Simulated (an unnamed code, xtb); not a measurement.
Bond length: GFN2-xTB against PBE0 for 12 species with C–Si bonds (Å; each level at its own relaxed geometries; xtb for GFN2-xTB; the unnamed code for the rest; where no basis is named, def2-TZVP; DFT functionals carry a dispersion term only where D3 is named).

| species | quantity | GFN2-xTB | PBE | PBE0 | GFN2-xTB − PBE0 |
|---|---|---|---|---|---|
| CH8OSi2 (SMILES OC[SiH2][SiH3]), singlet | mean C–Si bond | 1.916 | 1.913 | 1.900 | +0.016 |
| CH7FSi2 (SMILES FC[SiH2][SiH3]), singlet | mean C–Si bond | 1.923 | 1.914 | 1.903 | +0.020 |
| C2H9NSi (SMILES C[C@H](N)[SiH3]), singlet | mean C–Si bond | 1.913 | 1.907 | 1.893 | +0.020 |
| C2H11NSi2 (SMILES CC(N)([SiH3])[SiH3]), singlet | mean C–Si bond | 1.914 | 1.907 | 1.893 | +0.021 |
| C2H6F2Si (SMILES C[SiH2]C(F)F), singlet | mean C–Si bond | 1.916 | 1.903 | 1.892 | +0.024 |
| C2H10OSi2 (SMILES C[SiH2]C[SiH2]O), singlet | mean C–Si bond | 1.900 | 1.882 | 1.870 | +0.030 |
| C5H10Si (SMILES C#C[Si](C)(C)C), singlet | mean C–Si bond | 1.895 | 1.874 | 1.863 | +0.032 |
| CH6Cl2Si2 (SMILES [SiH3]C[SiH](Cl)Cl), singlet | mean C–Si bond | 1.901 | 1.877 | 1.864 | +0.037 |
| SiF3(CH3), singlet | mean C–Si bond | 1.870 | 1.840 | 1.828 | +0.042 |
| C2H8Cl2Si2 (SMILES CC[Si]([SiH3])(Cl)Cl), singlet | mean C–Si bond | 1.915 | 1.879 | 1.865 | +0.050 |
| CH2Cl2Si, C=[Si](Cl)Cl (C2v), singlet | mean C–Si bond | 1.749 | 1.698 | 1.683 | +0.066 |
| [C4H5Si]+ (five-membered ring, SMILES C1=C[SiH+]C=C1), singlet | mean C–Si bond | 1.886 | 1.826 | 1.812 | +0.074 |

Over these rows GFN2-xTB lies above PBE0 in 12 and below it in 0. Mean signed difference +0.036 Å (median +0.031), mean absolute 0.036 Å. Range: +0.016 (CH8OSi2 (SMILES OC[SiH2][SiH3]), singlet) to +0.074 ([C4H5Si]+, singlet); nearest: CH8OSi2 (SMILES OC[SiH2][SiH3]), singlet.

PBE0 is itself an approximate functional, so these are differences between two approximations. How the rows were picked: each rests on the lowest structure that PBE0 found for a species, here main-group singlets alone whose bonds of this kind lie within 0.06 Å of each other, and only if it has the bonds drawn (isomer and cluster sets apart). 124 such values of this class stand on points that pass the checks (modes over 15 cm⁻¹, clear bonding, no singlet with degenerate open orbitals and, where defined, T1 under 0.022 for singlets or 0.03 for open shells and <S²> within 0.1 of the pure value); species with a large T1 in CCSD(T) are not taken. For 88 of them GFN2-xTB reaches like points (same bonds, angles within 12°, torsions within 30°, angle sums at three-coordinate atoms within 8°) that pass too; the other 36 are left out, so the spread may be understated. These 12, one a species, are a random draw from those not tabulated elsewhere. Differences are taken before rounding.
